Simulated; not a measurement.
The same path of FH + H4OSn (8 atoms, charge 0, multiplicity 1) was run twice with different band settings. Lost on the way: Sn1–H2, F7–H8. Made: Sn1–F7, H2–H8.

Method: RKS PBE-D4/def2-SVP.

Relaxed end points:

```xyz
8
Properties=species:S:1:pos:R:3
Sn 0.228 0.078 -0.077
H 0.099 0.298 1.666
H 1.868 -0.206 -0.511
H -0.490 1.440 -0.861
O -0.716 -1.637 -0.520
H -1.582 -1.577 -0.064
F -2.427 -0.403 1.456
H -1.604 -0.227 1.887
```

```xyz
8
Properties=species:S:1:pos:R:3
Sn -0.355 0.025 -0.539
H -0.187 -0.053 3.588
H 1.255 0.068 0.052
H -0.859 1.084 -1.807
O -0.692 -1.897 -0.963
H -1.613 -2.030 -1.261
F -1.567 0.472 0.949
H -0.606 0.097 2.958
```

Common settings: movable images 7; climbing image yes; spring 5.0 eV/Å²; optimiser quadratic models (default); force threshold 0.05 eV/Å; iteration limit 60; end points relaxed.

| run | start path |
| --- | --- |
| 1 | through a guess of the saddle point |
| 2 | straight line |

Q: What does each run give, and how far can it be trusted?

A: Run 1: converged after 26 iterations, highest image 0.790 eV above the first end. A vibrational analysis at the climbing image gives one clearly imaginary mode, 861i cm⁻¹: a first-order saddle point.
Run 2: converged after 23 iterations, highest image 0.791 eV above the first end. Another band between the same ends (7 images) ends at a top of the same energy, where a vibrational analysis finds 1 clearly imaginary mode.
The orbitals stay closed-shell, which can raise the energy where a bond breaks towards radicals; this wasn't checked here.

Wall-clock times: PBE-D4/def2-SVP relaxation (2 runs, 8 atoms), 14 to 39 s each; PBE-D4/def2-SVP vibrational analysis, 70 s; PBE-D4/def2-SVP path search (2 runs, 8 atoms), 6.1 to 6.5 min each. They ran on one thread of Arm Neoverse V1. Launch command: `dft run input.yaml --threads 1 --pin off --max-ram 2048MiB --backend cpu --events-out ev --progress --plain --runs-dir out`. Each time covers all that its run computed. The hosts were shared, and the program was a development build.
